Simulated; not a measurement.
Isolated molecules relaxed with PBE0-D4/def2-TZVP; ΔE leaves out vibrations. CCSD(T)/CBS adds triple-zeta CCSD(T) − MP2 to the extrapolated MP2 energy (def2 sets, frozen cores). def2 core potentials past Kr. For Hf outer-core shells are correlated without core-valence functions, which leaves a few kJ/mol of doubt a bond. One conformer a species, not always the lowest.

Reaction (formal exchange of groups at the Hf–C bond): `C#[C][Hf]([F])([F])[F]` + `NC(F)(F)S` → `[F][Hf]([F])([F])[F]` + `C#CC(N)(F)S`

```
                 species  CCSD(T)/CBS(def2) energy (Eh)
`C#[C][Hf]([F])([F])[F]`                     -424.18412
             `NC(F)(F)S`                     -691.91202
  `[F][Hf]([F])([F])[F]`                     -447.40567
           `C#CC(N)(F)S`                     -668.74675
```

Question: Work out ΔE.

Answer: ΔE = (-447.40567) + (-668.74675) − (-424.18412) − (-691.91202) = -0.05628 Eh = -147.8 kJ/mol.

Largest T1 diagnostic among the species: 0.016.

From PBE to PBE0 (25 % exact exchange), in def2-TZVPP and without D4, ΔE moves by +3.8 kJ/mol. The D4 term adds −5.1 kJ/mol with B3LYP and −2.8 kJ/mol with PBE0; it sums over pairs of atoms, weighted by their polarisabilities, and B3LYP, whose exchange is more repulsive, gets the larger term. In def2-TZVPP, CCSD(T) changes the Hartree–Fock value by −13.9 kJ/mol (the triples alone add −0.6 kJ/mol) and MP2 changes it by −25.9 kJ/mol.

B3LYP here is the variant with VWN-RPA as its local correlation; programs differ in this.

Wall times of runs on species here (5 to 10 atoms): PBE0-D4/def2-TZVPP single point (4 runs), 1.3 to 3.6 s each; PBE0-D4/def2-TZVP relaxation (4 runs), 6 to 29 s each; PBE0-D4/def2-TZVP vibrational analysis (3 runs), 38 s to 2.3 min each; CCSD(T)/def2-TZVPP single point (4 runs), 76 s to 3.8 min each. They ran on 2 to 4 threads of Arm Neoverse V1 or Arm Neoverse V2. The hosts were shared, so the times are rough. The program was a development build.
